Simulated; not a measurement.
Polarisability of the francium ion Fr5+, [Hg] 6p2, at imaginary frequency. All-electron calculation, non-relativistic Kohn-Sham, exchange-only LDA, spin-unpolarised, spherical densities, point nucleus; relativity is left out, which matters for an element this heavy. Program: a radial shooting solver on a logarithmic mesh with Libxc functionals. Response by self-consistent Sternheimer equations with the Hartree and adiabatic exchange-only LDA kernel.

| w (hartree) | alpha1(iw) (bohr^3) |
|---|---|
| 0.00266 | 8.107 |
| 0.0143 | 8.104 |
| 0.0360 | 8.088 |
| 0.0697 | 8.034 |
| 0.118 | 7.902 |
| 0.186 | 7.624 |
| 0.280 | 7.110 |
| 0.413 | 6.284 |
| 0.605 | 5.150 |
| 0.892 | 3.861 |
| 1.35 | 2.653 |
| 2.12 | 1.674 |
| 3.59 | 0.9154 |
| 6.94 | 0.3720 |
| 17.5 | 0.09311 |

Static values: alpha1 = 8.107 bohr^3 (1.201 angstrom^3; uncoupled 15.10). C6 = 44.86, triple-dipole C9 = 248.2 atomic units. One-pole (London) frequency 4 C6 / (3 alpha1^2) = 0.910 hartree, against 2.059 for minus the highest occupied eigenvalue. The dipole shielding factor is 0.942, as the force sum rule N/Z = 0.943 demands.

Cost: the run behind this took 0.68 s of wall time on one thread (processor not recorded).
